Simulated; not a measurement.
Reactions of C2H2OTe (`O=C=C[TeH]`).

Program: an electronic-structure code. Geometries: PBE0-D4/def2-TZVP. ΔE: electronic, gas phase. CCSD(T)/CBS is the MP2 limit (def2-TZVPP, def2-QZVPP) plus CCSD(T) − MP2 in def2-TZVPP, frozen cores. This one scheme is used for every species, atoms too. DFT in def2-TZVPP. Open shells (•) are unrestricted, without spin–orbit coupling. Spin–orbit coupling would lower the free atoms: a little for C, O; strongly for Te. Elements past krypton have def2 core potentials. Bonds to Te are less sure, by a few kJ/mol each and by 10 to 20 or more in all where they break to atoms, as the def2 sets lack core-valence functions. One conformer a species, not always the lowest.

```json
{"reaction": "`O=C=C[TeH]` + `CO[SiH3]` → `[SiH3]OC[TeH]` + `C=C=O`", "B2PLYP (kJ/mol)": "14", "CCSD(T)/CBS(def2) (kJ/mol)": "10"}
{"reaction": "`O=C=C[TeH]` + `O=CO` → `O=C(O)[TeH]` + `C=C=O`", "B2PLYP (kJ/mol)": "-2", "CCSD(T)/CBS(def2) (kJ/mol)": "1"}
{"reaction": "`O=C=C[TeH]` → 2 C• + 2 H• + O• + Te•", "B2PLYP (kJ/mol)": "2315", "CCSD(T)/CBS(def2) (kJ/mol)": "2335"}
{"reaction": "`O=C=C[TeH]` + `C[SiH2]N` → `C[SiH](N)[TeH]` + `C=C=O`", "B2PLYP (kJ/mol)": "-87", "CCSD(T)/CBS(def2) (kJ/mol)": "-93"}
{"reaction": "`O=C=C[TeH]` + `[SiH3]C(Cl)Cl` → `[SiH3]C(Cl)(Cl)[TeH]` + `C=C=O`", "B2PLYP (kJ/mol)": "24", "CCSD(T)/CBS(def2) (kJ/mol)": "14"}
{"reaction": "`O=C=C[TeH]` + H₂S → `O=C=CS` + H₂Te", "B2PLYP (kJ/mol)": "30", "CCSD(T)/CBS(def2) (kJ/mol)": "35"}
{"reaction": "`O=C=C[TeH]` + `C=CC=C` → `C=CC(=C)[TeH]` + `C=C=O`", "B2PLYP (kJ/mol)": "15", "CCSD(T)/CBS(def2) (kJ/mol)": "9"}
{"reaction": "`O=C=C[TeH]` + `C#CC` → `C#CC[TeH]` + `C=C=O`", "B2PLYP (kJ/mol)": "20", "CCSD(T)/CBS(def2) (kJ/mol)": "18"}
{"reaction": "`O=C=C[TeH]` + NH₃ → `NC=C=O` + H₂Te", "B2PLYP (kJ/mol)": "75", "CCSD(T)/CBS(def2) (kJ/mol)": "81"}
```

Largest T1 diagnostic: 0.016, for `C=C=O`.

Wall-clock times of runs on species here (3 to 11 atoms): PBE0-D4/def2-TZVPP single point (19 runs), 0.25 to 4.3 s each; PBE0-D4/def2-TZVP relaxation (19 runs), 0.6 s to 3.1 min each; MP2/def2-QZVPP single point (13 runs), 8 to 31 s each; PBE0-D4/def2-TZVP vibrational analysis (16 runs), 1.5 s to 4.6 min each. They ran on 2 to 4 threads of various AMD EPYC, Arm Neoverse and Intel Xeon processors (where recorded). Some hosts were shared with other jobs. The program was a development build.
